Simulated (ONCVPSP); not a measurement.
**praseodymium (Pr): ONCV pseudisation with PBE, scalar-relativistic reference atom.**

The input file (ONCVPSP 4.0.1):

```
# ATOM AND REFERENCE CONFIGURATION
# atsym  z   nc   nv     iexc    psfile
  Pr 59.00   11    2        4      upf
#
#   n    l    f
    1    0    2.00
    2    0    2.00
    2    1    6.00
    3    0    2.00
    3    1    6.00
    3    2   10.00
    4    0    2.00
    4    1    6.00
    4    2   10.00
    5    0    2.00
    5    1    6.00
    4    3    3.00
    6    0    1.50
#
# PSEUDOPOTENTIAL AND OPTIMIZATION
# lmax
    3
#
#   l,   rc,      ep,       ncon, nbas, qcut
    0    3.45    0.00    4    8    1.70
    1    3.55    0.27    4    8    2.10
    2    3.20    0.05    4    7    2.60
    3    1.00    0.00    4    9   20.40
#
# LOCAL POTENTIAL
# lloc, lpopt,  rc(5),   dvloc0
    3    5    1.00    0.00
#
# VANDERBILT-KLEINMAN-BYLANDER PROJECTORs
# l, nproj, debl
    0    2    1.40
    1    3    3.20
    2    2    3.60
    3    0    2.20
#
# MODEL CORE CHARGE
# icmod, fcfact, rcfact
    3    3.50    1.45
#
# LOG DERIVATIVE ANALYSIS
# epsh1, epsh2, depsh
   -2.00    5.00    0.02
#
# OUTPUT GRID
# rlmax, drl
    6.00    0.01
#
# TEST CONFIGURATIONS
# ncnf
    4
# nvcnf
#   n    l    f
    2
    4    3    3.00
    6    0    2.00
#
    2
    4    3    3.00
    6    0    1.00
#
    2
    4    3    3.00
    6    0    0.00
#
    3
    4    3    3.00
    6    0    0.00
    6    1    1.00
#
```

Command:

```bash
oncvpsp.x < Pr.dat > Pr.out
```

Output (shortened: citation, most of the input echo, consistency checks and plot data are left out):

```
ONCVPSP  (Optimized Norm-Conservinng Vanderbilt PSeudopotential)
scalar-relativistic version 4.0.1

#   n    l    f        energy (Ha)
    1    0    2.00    -1.5368690E+03
    2    0    2.00    -2.4732753E+02
    2    1    6.00    -2.2130141E+02
    3    0    2.00    -5.3437323E+01
    3    1    6.00    -4.5195443E+01
    3    2   10.00    -3.3629869E+01
    4    0    2.00    -1.0702184E+01
    4    1    6.00    -8.0102154E+00
    4    2   10.00    -4.1616415E+00
    5    0    2.00    -1.5365604E+00
    5    1    6.00    -8.9142691E-01
    4    3    3.00    -1.4686704E-01
    6    0    1.50    -2.0946114E-01

Reference configufation results
  iterations    34
  all-electron total energy (Ha)   -9.23724671D+03

Begin loop to  construct optimized pseudo wave functions
and semi-local pseudopoentials for all angular momenta

   Wellstate for l =  0  n =  8
     eigenvalue =   1.1905
     asymptotic potential =   1.6905
     half-point radius =  5.9359

Calculating optimized projector #   1

 for l=   0

    Fraction of norm inside rc  0.301047
    Optimizing pswf for qcut=   1.70 a_B^-1,  ecut=   1.45 Ha
    Residual kinetic energy error=  8.75D-04 Ha

    Energy error per electron        Cutoff
         Ha          eV             Ha
         0.01000     0.27211        0.76
         0.00100     0.02721        1.54
         0.00010     0.00272        4.36
         0.00001     0.00027       11.62

Calculating optimized projector #   2

 for l=   0

    Fraction of norm inside rc  0.186438
    Optimizing pswf for qcut=   1.70 a_B^-1,  ecut=   1.45 Ha
    Residual kinetic energy error=  2.13D-01 Ha

    Energy error per electron        Cutoff
         Ha          eV             Ha
         0.01000     0.27211        3.97
         0.00100     0.02721        9.77
         0.00010     0.00272       16.37
         0.00001     0.00027       18.65

WARNING wellstate: moderately localized bound state found for n= 6 l=  1
WARNING scattering state with energy  0.05000000
WARNING will be used for the first projector

   Wellstate for l =  1  n =  7
     eigenvalue =   0.0500
     asymptotic potential =   0.5500
     half-point radius = 16.0390

   Wellstate for l =  1  n = 10
     eigenvalue =   3.2500
     asymptotic potential =   3.7500
     half-point radius =  6.2220

   Wellstate for l =  1  n = 12
     eigenvalue =   6.4500
     asymptotic potential =   6.9500
     half-point radius =  5.9369

Calculating optimized projector #   1

 for l=   1

    Fraction of norm inside rc  0.100573
    Optimizing pswf for qcut=   2.10 a_B^-1,  ecut=   2.20 Ha
    Residual kinetic energy error=  2.06D-04 Ha

    Energy error per electron        Cutoff
         Ha          eV             Ha
         0.01000     0.27211        0.39
         0.00100     0.02721        1.32
         0.00010     0.00272        8.16
         0.00001     0.00027       15.90

Calculating optimized projector #   2

 for l=   1

    Fraction of norm inside rc  0.168289
    Optimizing pswf for qcut=   2.10 a_B^-1,  ecut=   2.20 Ha
    Residual kinetic energy error=  5.68D-01 Ha

    Energy error per electron        Cutoff
         Ha          eV             Ha
         0.01000     0.27211        7.83
         0.00100     0.02721       18.77
         0.00010     0.00272       22.04
         0.00001     0.00027       25.86

Calculating optimized projector #   3

 for l=   1

    Fraction of norm inside rc  0.133200
    Optimizing pswf for qcut=   2.10 a_B^-1,  ecut=   2.20 Ha
    Residual kinetic energy error=  1.25D+00 Ha

    Energy error per electron        Cutoff
         Ha          eV             Ha
         0.01000     0.27211       12.22
         0.00100     0.02721       17.44
         0.00010     0.00272       24.08
         0.00001     0.00027       28.65

WARNING wellstate: localized bound state found for n= 5 l= 2
WARNING this state with energy -0.16777011
WARNING will be used for the first projector

   Wellstate for l =  2  n =  9
     eigenvalue =   3.4322
     asymptotic potential =   3.9322
     half-point radius =  5.4041

Calculating optimized projector #   1

 for l=   2

    Fraction of norm inside rc  0.614001
    Optimizing pswf for qcut=   2.60 a_B^-1,  ecut=   3.38 Ha
    Residual kinetic energy error=  1.35D-02 Ha

    Energy error per electron        Cutoff
         Ha          eV             Ha
         0.01000     0.27211        3.73
         0.00100     0.02721       12.95
         0.00010     0.00272       16.49
         0.00001     0.00027       21.21

Calculating optimized projector #   2

 for l=   2

    Fraction of norm inside rc  0.160474
    Optimizing pswf for qcut=   2.60 a_B^-1,  ecut=   3.38 Ha
    Residual kinetic energy error=  7.30D-01 Ha

    Energy error per electron        Cutoff
         Ha          eV             Ha
         0.01000     0.27211       22.75
         0.00100     0.02721       29.11
         0.00010     0.00272       42.21
         0.00001     0.00027       69.62

Calculating optimized projector #   1

 for l=   3

    Fraction of norm inside rc  0.513616
    Optimizing pswf for qcut=  20.39 a_B^-1,  ecut= 207.88 Ha
    Residual kinetic energy error=  3.94D-05 Ha

    Energy error per electron        Cutoff
         Ha          eV             Ha
         0.01000     0.27211      119.58
         0.00100     0.02721      142.88
         0.00010     0.00272      166.41

Construct Vanderbilt / Kleinmman-Bylander projectors

B matrix Hermiticity error, ll=   0
   1   2   -4.8642E-05

  Orthonormal projector coefficients  1.7131E+01  1.0861E+00

B matrix Hermiticity error, ll=   1
   1   2    3.9183E-05
   1   3    1.0989E-04
   2   3   -1.1239E-04

  Orthonormal projector coefficients  1.4766E+01  3.0406E+00  6.5052E-01

B matrix Hermiticity error, ll=   2
   1   2   -1.0161E-04

  Orthonormal projector coefficients -2.7373E+01  6.8916E+00

Model core correction analysis
  based on d2Exc/dn_idn_j

d2excae - all-electron derivatives

   -1.658158D-02   -2.462578D-03
   -2.461677D-03   -3.042642D-02

d2excps - pseudofunction derivatives with no core correction

   -7.913725D-02   -3.464418D-03
   -3.463734D-03   -3.524949D-02

rms 2nd derivative error    3.137866E-02

rmatch, rhocmatch    3.0747    0.0540

Teter function model core charge with specified parameters

d2excps - pseudofunction derivatives with core correction

   -7.516130D-02   -2.420337D-03
   -2.419569D-03   -2.885878D-02

rms 2nd derivative error    2.930036E-02

Pseudoatom total energy   -5.370188

Diagnostic tests using Vanderbilt-Kleinman-Bylander pseudopotentials
  1 or more projectors used as specified by nproj input data

   l    rcore       rmatch      e in        delta e   norm test  slope test

   0   3.4654238   3.5706415  -0.2094611  -0.0000001   1.0000074   0.9999989
   0   3.4654238   3.5706415   1.1905389   0.0000063   0.9999550   0.9999550

   1   3.5706415   3.6790539   0.0500000   0.0000009   1.0000225   1.0000225
   1   3.5706415   3.6790539   3.2500000   0.0000108   1.0001997   1.0001997
   1   3.5706415   3.6790539   6.4500000   0.0000825   1.0001599   1.0001599

   2   3.2061409   3.3034862  -0.1677701  -0.0000000   0.9999401   0.9999415
run_diag: lschvkbbe ERROR   2   5   2  60  3.43222988E+00  3.03900689E+00
   2   3.2061409   3.3034862   3.4322299  -0.3932230   0.1194843   0.0746927

   3   1.0045564   1.0350569  -0.1468670   0.0000808   1.0000375   0.9998817

 Testing for bound ghosts
   n   l    E NL Schr. Eq   E Basis Diag.   E Cutoff

       0                      -33.378681     21.67  WARNING - GHOST(-)
       0                       -8.568163     21.67  WARNING - GHOST(-)
   1   0       -0.209461       -0.208602     21.67

       1                      -20.542306     30.82  WARNING - GHOST(-)
       1                       -0.111826     30.82  WARNING - GHOST(-)

       2                      -18.509902     25.09  WARNING - GHOST(-)
       2                       -7.075191     25.09  WARNING - GHOST(-)
   3   2       -0.167770       -0.167102     25.09

 Testing for highly-localized positive-energy ghosts
       l    <radius>/rc     E Basis Diag.   E Cutoff

       0        0.351155        0.934193     21.67  WARNING - GHOST(+)

       1        0.986106        1.748803     30.82  WARNING - GHOST(+)

       1        0.899234        7.402108     30.82  WARNING - GHOST(+)

       2        0.934207        3.665073     25.09  WARNING - GHOST(+)

       2        0.370371        6.262991     25.09  WARNING - GHOST(+)

       2        0.809186       14.211634     25.09  WARNING - GHOST(+)

Test configuration 0

   n   l     f        eae           eps        diff
   1   0  2.0000-1536.86896240
   2   0  2.0000 -247.32752676
   2   1  6.0000 -221.30141032
   3   0  2.0000  -53.43732301
   3   1  6.0000  -45.19544324
   3   2 10.0000  -33.62986923
   4   0  2.0000  -10.70218428
   4   1  6.0000   -8.01021537
   4   2 10.0000   -4.16164152
   5   0  2.0000   -1.53656043
   5   1  6.0000   -0.89142691
   4   3  3.0000   -0.14686704   -0.14678620    8.08D-05
   6   0  1.5000   -0.20946114   -0.20946125   -1.10D-07

    Total energies and differences
      AE_ref= -9.23724671D+03  AE_tst= -9.23724671D+03  dif=  0.00D+00
      PS_ref= -5.37018772D+00  PS_tst= -5.37018772D+00  dif=  7.11D-15
      PSP excitation error= -7.11D-15

Test configuration 1

   n   l     f        eae           eps        diff
   1   0  2.0000-1536.76774690
   2   0  2.0000 -247.22674078
   2   1  6.0000 -221.20054891
   3   0  2.0000  -53.33722311
   3   1  6.0000  -45.09532760
   3   2 10.0000  -33.52968810
   4   0  2.0000  -10.60181603
   4   1  6.0000   -7.90974107
   4   2 10.0000   -4.06098225
   5   0  2.0000   -1.43421894
   5   1  6.0000   -0.78911608
   4   3  3.0000   -0.04596649   -0.04636221   -3.96D-04
   6   0  2.0000   -0.12722696   -0.12627441    9.53D-04

    Total energies and differences
      AE_ref= -9.23724671D+03  AE_tst= -9.23733116D+03  dif= -8.44D-02
      PS_ref= -5.37018772D+00  PS_tst= -5.45385355D+00  dif= -8.37D-02
      PSP excitation error= -7.82D-04

Test configuration 2

   n   l     f        eae           eps        diff
   1   0  2.0000-1536.98136812
   2   0  2.0000 -247.43930077
   2   1  6.0000 -221.41326339
   3   0  2.0000  -53.54830263
   3   1  6.0000  -45.30643902
   3   2 10.0000  -33.74093848
   4   0  2.0000  -10.81340060
   4   1  6.0000   -8.12153703
   4   2 10.0000   -4.27314054
   5   0  2.0000   -1.64948049
   5   1  6.0000   -1.00395780
   4   3  3.0000   -0.25833118   -0.25825567    7.55D-05
   6   0  1.0000   -0.29698173   -0.29828668   -1.30D-03

    Total energies and differences
      AE_ref= -9.23724671D+03  AE_tst= -9.23712024D+03  dif=  1.26D-01
      PS_ref= -5.37018772D+00  PS_tst= -5.24344129D+00  dif=  1.27D-01
      PSP excitation error= -2.79D-04

Test configuration 3

   n   l     f        eae           eps        diff
   1   0  2.0000-1537.23512371
   2   0  2.0000 -247.69144818
   2   1  6.0000 -221.66558843
   3   0  2.0000  -53.79855683
   3   1  6.0000  -45.55672942
   3   2 10.0000  -33.99140579
   4   0  2.0000  -11.06404509
   4   1  6.0000   -8.37239206
   4   2 10.0000   -4.52433083
   5   0  2.0000   -1.90246434
   5   1  6.0000   -1.25471315
   4   3  3.0000   -0.50858180   -0.50779251    7.89D-04

    Total energies and differences
      AE_ref= -9.23724671D+03  AE_tst= -9.23672974D+03  dif=  5.17D-01
      PS_ref= -5.37018772D+00  PS_tst= -4.85291180D+00  dif=  5.17D-01
      PSP excitation error= -3.13D-04

Test configuration 4

   n   l     f        eae           eps        diff
   1   0  2.0000-1537.02219148
   2   0  2.0000 -247.47973362
   2   1  6.0000 -221.45370610
   3   0  2.0000  -53.58822092
   3   1  6.0000  -45.34636394
   3   2 10.0000  -33.78092803
   4   0  2.0000  -10.85362824
   4   1  6.0000   -8.16184376
   4   2 10.0000   -4.31358299
   5   0  2.0000   -1.69121486
   5   1  6.0000   -1.04465949
   4   3  3.0000   -0.29852603   -0.30127628   -2.75D-03
   6   1  1.0000   -0.21354020   -0.21406552   -5.25D-04

    Total energies and differences
      AE_ref= -9.23724671D+03  AE_tst= -9.23701389D+03  dif=  2.33D-01
      PS_ref= -5.37018772D+00  PS_tst= -5.13760275D+00  dif=  2.33D-01
      PSP excitation error=  2.29D-04
```

Note: ghosts flagged at negative energy: s at -908.3 eV, s at -233.2 eV, p at -559.0 eV, d at -503.7 eV, d at -192.5 eV (a further GHOST(-) flag falls on a real empty level of the atom); GHOST(+) flagged for s at 25.4 eV, p at 47.6 eV, d at 99.7 eV, d at 170.4 eV, p at 201.4 eV and 1 more. A true bound ghost makes a file unfit for plane-wave use.

The run took about 8.1 s on one core of a shared server CPU.
